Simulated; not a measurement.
Program: an electronic-structure code.

Input file:

```yaml
crystal:
  periodic: [false, false, false]
  atoms:
    - { symbol: Mo, position_ang: [-0.28678, -0.358942, -0.175339] }
    - { symbol: Cl, position_ang: [-0.222733, 0.015688, 2.083692] }
    - { symbol: F, position_ang: [1.558286, -0.500315, -0.231301] }
    - { symbol: F, position_ang: [-0.147014, 1.455657, -0.517295] }
    - { symbol: F, position_ang: [-2.128768, -0.221951, -0.195083] }
    - { symbol: F, position_ang: [-0.415713, -2.182518, 0.09363] }
    - { symbol: F, position_ang: [-0.324524, -0.658017, -2.005036] }
    - { symbol: P, position_ang: [2.887031, 2.627542, 1.686445] }
    - { symbol: H, position_ang: [3.152796, 1.34878, 1.077027] }
    - { symbol: H, position_ang: [1.866509, 2.964039, 0.725745] }
    - { symbol: H, position_ang: [1.939312, 2.078439, 2.623216] }
basis:
  gaussian: { orbitals: def2-SVP }
hamiltonian:
  xc: pbe
neb:
  order_check: false
  images: 5
  f_tol: 0.03
  max_iterations: 8
  final_atoms:
    - { symbol: Mo, position_ang: [0.24338845, 0.23133993, -0.30374564] }
    - { symbol: Cl, position_ang: [0.85373804, -0.08018421, 3.36981457] }
    - { symbol: F, position_ang: [1.91010394, -0.58536375, -0.25443283] }
    - { symbol: F, position_ang: [-0.33389792, 1.78502078, -1.15578135] }
    - { symbol: F, position_ang: [-1.03504562, 0.78953436, 0.94428047] }
    - { symbol: F, position_ang: [-0.31869694, -1.41450457, 0.34698334] }
    - { symbol: F, position_ang: [0.19487464, -0.37944887, -2.04551357] }
    - { symbol: P, position_ang: [1.68395654, 2.06913602, 0.77808171] }
    - { symbol: H, position_ang: [2.87217397, 1.2943645, 1.00710696] }
    - { symbol: H, position_ang: [2.12805195, 2.51931378, -0.52000042] }
    - { symbol: H, position_ang: [-0.32024505, 0.33919402, 2.99890776] }
  initial_path: idpp
  relax_end_points: true
```

Launched with:

```bash
$ dft run input.yaml --threads 4 --pin off --max-ram 5120MiB --backend cpu --events-out ev --progress --plain --runs-dir out
```

Task: What happens when this is run?

Result: The input was rejected before any iteration.

```
Error: invalid value for `basis.gaussian`: such a run doesn't read neb.relax_end_points; remove what it names
```

Timing: the PBE/def2-SVP path search behind this (11 atoms in its input) lasted 0.02 s of wall time on 4 threads of Intel Xeon 6975P-C (Granite Rapids). The host was shared, so the time is rough. The program was a development build.
